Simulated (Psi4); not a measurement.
HS, charge -1, singlet, at a GFN2-xTB geometry (a state made from the parent by changing its charge) (a gas-phase anion, which may not be bound at this level); HF/aug-cc-pVDZ, TDA (Psi4).

Here is a job for Psi4.
```
memory 2 GB

molecule mol {
-1 1
S    -0.000000   -0.000000   -0.078642
H     0.000000    0.000000    1.258266
symmetry c1
}

set {
  basis aug-cc-pvdz
  reference rhf
  puream true
  save_jk true
  tdscf_states [5]
  tdscf_tda true
  d_convergence 1e-8
}

energy('td-scf')
print_variables()
```

The log (banner, timings and long lists left out):

```
   => Loading Basis Set <=

    Name: AUG-CC-PVDZ
    Role: ORBITAL
    Keyword: BASIS

         ---------------------------------------------------------
                                   SCF
               by Justin Turney, Rob Parrish, Andy Simmonett
                          and Daniel G. A. Smith
                              RHF Reference
         ---------------------------------------------------------

  ==> Geometry <==

    Molecular point group: c1
    Full point group: C_inf_v

    Geometry (in Angstrom), charge = -1, multiplicity = 1:

       Center              X                  Y                   Z               Mass
    ------------   -----------------  -----------------  -----------------  -----------------
         S            0.000000000000     0.000000000000    -0.040854262844    31.972071174400
         H            0.000000000000     0.000000000000     1.296053737156     1.007825032230

  Running in c1 symmetry.

  Rotational constants: A = ************  B =      9.65354  C =      9.65354 [cm^-1]
  Rotational constants: A = ************  B = 289405.99782  C = 289405.99782 [MHz]
  Nuclear repulsion =    6.333147359967926

  Charge       = -1
  Multiplicity = 1
  Electrons    = 18
  Nalpha       = 9
  Nbeta        = 9

  ==> Algorithm <==

  SCF Algorithm Type is DF.
  DIIS enabled.
  MOM disabled.
  Fractional occupation disabled.
  Guess Type is SAD.
  Energy threshold   = 1.00e-06
  Density threshold  = 1.00e-08
  Integral threshold = 1.00e-12

  ==> Primary Basis <==

  Basis Set: AUG-CC-PVDZ
    Blend: AUG-CC-PVDZ
    Number of shells: 16
    Number of basis functions: 36
    Number of Cartesian functions: 38
    Spherical Harmonics?: true
    Max angular momentum: 2

   => Loading Basis Set <=

    Name: (AUG-CC-PVDZ AUX)
    Role: JKFIT
    Keyword: DF_BASIS_SCF

  ==> Integral Setup <==

  SCF_SUBTYPE=INCORE selected. In-core MEM_DF algorithm will be used.
  Using in-core AOs.

  ==> MemDFJK: Density-Fitted J/K Matrices <==

    J tasked:                   Yes
    K tasked:                   Yes
    wK tasked:                   No
    Algorithm:                 Core
    Schwarz Cutoff:           1E-12
    Mask sparsity (%):       0.0000
    Fitting Condition:        1E-10

   => Auxiliary Basis Set <=

  Basis Set: (AUG-CC-PVDZ AUX)
    Blend: AUG-CC-PVDZ-JKFIT
    Number of shells: 52
    Number of basis functions: 160
    Number of Cartesian functions: 185
    Spherical Harmonics?: true
    Max angular momentum: 3

  Minimum eigenvalue in the overlap matrix is 1.2642468105E-03.
  Reciprocal condition number of the overlap matrix is 3.0595330059E-04.
    Using symmetric orthogonalization.

  ==> Pre-Iterations <==

  SCF Guess: Superposition of Atomic Densities via on-the-fly atomic UHF (no occupation information).

   -------------------------
    Irrep   Nso     Nmo
   -------------------------
     A         36      36
   -------------------------
    Total      36      36
   -------------------------

  ==> Iterations <==

                           Total Energy        Delta E     RMS |[F,P]|

   @DF-RHF iter SAD:  -397.64344798870195   -3.97643e+02   0.00000e+00
   @DF-RHF iter   1:  -398.05323807694674   -4.09790e-01   8.57581e-03 ADIIS/DIIS
   @DF-RHF iter   2:  -398.12017057477937   -6.69325e-02   4.10689e-03 ADIIS/DIIS
   @DF-RHF iter   3:  -398.13326215115114   -1.30916e-02   3.96211e-04 ADIIS/DIIS
   @DF-RHF iter   4:  -398.13364381535564   -3.81664e-04   1.13733e-04 ADIIS/DIIS
   @DF-RHF iter   5:  -398.13367835199483   -3.45366e-05   1.86471e-05 DIIS
   @DF-RHF iter   6:  -398.13367909336569   -7.41371e-07   5.41502e-06 DIIS
   @DF-RHF iter   7:  -398.13367915791110   -6.45454e-08   1.14050e-06 DIIS
   @DF-RHF iter   8:  -398.13367916236888   -4.45777e-09   2.34757e-07 DIIS
   @DF-RHF iter   9:  -398.13367916252560   -1.56717e-10   2.23080e-08 DIIS
   @DF-RHF iter  10:  -398.13367916252616   -5.68434e-13   1.65209e-09 DIIS
  Energy and wave function converged.

[...]
  @DF-RHF Final Energy:  -398.13367916252616
    Total Energy =                       -398.1336791625261640
[...]
    Eigenvector tolerance           = 1.0000e-06
    Max number of expansion vectors = 1500

  => Iterations <=
                           Max[D[value]]     Max[|R|]   # vectors
  DavidsonSolver iter   1:   2.09010e-01  4.61182e-02     20
  DavidsonSolver iter   2:   3.23425e-03  7.71713e-03     25
  DavidsonSolver iter   3:   8.14967e-05  2.09656e-03     30
  DavidsonSolver iter   4:   4.09594e-06  3.19369e-04     35
  DavidsonSolver iter   5:   6.12343e-08  5.80985e-05     40
  DavidsonSolver iter   6:   9.22716e-10  7.89023e-06     45
  DavidsonSolver iter   7:   2.35111e-11  1.02495e-06     47
  DavidsonSolver iter   8:   4.15751e-13  9.79646e-07     49      Converged

******************************************************************************************
**********                               WARNING                                **********
**********  Length-gauge rotatory strengths are **NOT** gauge-origin invariant  **********
******************************************************************************************

                                    Excitation Energy         Total Energy        Oscillator Strength             Rotatory Strength
     #   Sym: GS->ES (Trans)        au              eV              au          au (length)    au (velocity)    au (length)    au (velocity)
    ---- -------------------- --------------- --------------- --------------- --------------- --------------- --------------- ---------------
     1        A->A (1 A)       0.12988         3.53415        -398.00380       0.0735          0.0644         -0.0000         -0.0000
     2        A->A (1 A)       0.12988         3.53415        -398.00380       0.0735          0.0644          0.0000          0.0000
     3        A->A (1 A)       0.19729         5.36864        -397.93639       0.0040          0.0063          0.0000          0.0000
     4        A->A (1 A)       0.19729         5.36864        -397.93639       0.0040          0.0063         -0.0000         -0.0000
     5        A->A (1 A)       0.20577         5.59917        -397.92791       0.0000          0.0000         -0.0000         -0.0000

Contributing excitations
Only contributions with abs(coeff) > 1.00e-01 will be printed:

Excited State    1 (1 A):   0.12988 au   350.82 nm f = 0.0735
  Sums of squares: Xssq =  1.000000e+00
      9a  ->  10a     0.969187 (93.932%)
      9a  ->  14a    -0.201836 ( 4.074%)
      9a  ->  15a    -0.133426 ( 1.780%)

Excited State    2 (1 A):   0.12988 au   350.82 nm f = 0.0735
  Sums of squares: Xssq =  1.000000e+00
      8a  ->  10a     0.969187 (93.932%)
      8a  ->  14a    -0.201836 ( 4.074%)
      8a  ->  15a    -0.133426 ( 1.780%)

Excited State    3 (1 A):   0.19729 au   230.94 nm f = 0.0040
  Sums of squares: Xssq =  1.000000e+00
      9a  ->  11a    -0.990641 (98.137%)

Excited State    4 (1 A):   0.19729 au   230.94 nm f = 0.0040
  Sums of squares: Xssq =  1.000000e+00
      8a  ->  11a     0.990641 (98.137%)

Excited State    5 (1 A):   0.20577 au   221.43 nm f = 0.0000
  Sums of squares: Xssq =  1.000000e+00
      8a  ->  12a    -0.704674 (49.657%)
      9a  ->  13a    -0.704674 (49.657%)

******************************************************************************************
**********                               WARNING                                **********
**********       The names of excited state variables changed between 1.5       **********
**********     and 1.6. For a quick solution, remove the symmetry specifier     **********
**********   from the variable name. For full details, see 'Notes on Psivars'   **********
**********                        in the documentation.                         **********
******************************************************************************************

  Variable Map:
  ----------------------------------------------------------------------------
[...]
  Array Variable Map:
  ----------------------------------------------------------------------------
[...]
[...]
```
